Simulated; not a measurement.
`C#C[SiH2][GeH3]` + PH₃ → `C#C[SiH2]P` + GeH₄ at 600 K and 1 bar (cleavage of the Si–Ge bond).

Computed with an electronic-structure code on PBE0-D4/def2-TZVP structures; ΔE is electronic, products minus reactants. CCSD(T)/CBS is the MP2 limit (def2-TZVPP, def2-QZVPP) plus CCSD(T) − MP2 in def2-TZVPP, frozen cores. This one scheme is used for every species. For Ge outer-core shells are correlated without core-valence functions, which leaves a few kJ/mol of doubt a bond. Scalar relativity is left out up to krypton. Each species was taken in one conformer, which may not be the lowest.

```tsv
species	CCSD(T)/CBS energy (Eh)	H − E (kJ/mol)	S (J/(mol·K))
`C#C[SiH2][GeH3]`	-2444.83967	219.5	449.2
PH₃	-342.72256	86.3	240.2
`C#C[SiH2]P`	-709.06864	198.8	416.8
GeH₄	-2078.49493	105.8	256.4
```

H − E and S are ideal-gas, rigid-rotor, harmonic terms from PBE0-D4/def2-TZVP, for one conformer and one mirror image of each species. 1 Eh = 2625.50 kJ/mol, R = 8.31446 J/(mol·K).

Question: By hand: ΔE, ΔH, ΔS and ΔG.

Answer: ΔE = (-709.06864) + (-2078.49493) − (-2444.83967) − (-342.72256) = -0.00134 Eh = -3.5 kJ/mol. Δ(H − E) = 198.8 + 105.8 − 219.5 − 86.3 = -1.2, so ΔH = -4.7 kJ/mol. ΔS = 416.8 + 256.4 − 449.2 − 240.2 = -16.2 J/(mol·K). ΔG = -4.7 − 600 × (-16.2)/1000 = 5.0 kJ/mol.

Question: By hand: the equilibrium constant, and the temperature at which ΔG would vanish if ΔH and ΔS stayed fixed.

Answer: log₁₀ K = −ΔG/(RT ln 10) = -0.4. ΔG = 0 at ΔH/ΔS = 290 K, though so small a ΔH makes that figure unsure.

TΔS isn't small against ΔH here. The sign of ΔG lies within the doubt. A doubt of 5 kJ/mol in ΔE shifts log₁₀ K by 0.4 here. Other conformers and mirror images would add mixing entropy, several J/(mol·K) or more a flexible species. These are equilibria of isolated gas molecules and say nothing of rates. Largest T1 diagnostic: 0.014 (customary marks: 0.02 for closed shells, 0.045 for open ones).

Wall times of runs on species here (4 to 10 atoms): PBE0-D4/def2-TZVPP single point (4 runs), 0.65 to 4.7 s each on 2 to 4 threads; CCSD(T)/def2-QZVPP single point (2 runs), 10 to 33 s each on 2 threads; MP2/def2-QZVPP single point (2 runs), 26 to 34 s each on 2 to 4 threads; PBE0-D4/def2-TZVP vibrational analysis (4 runs), 8.5 s to 2.7 min each on 2 to 4 threads. They ran on Arm Neoverse N1 or Arm Neoverse V1 (where recorded). Some hosts were shared, so the times are rough. The program was a development build.
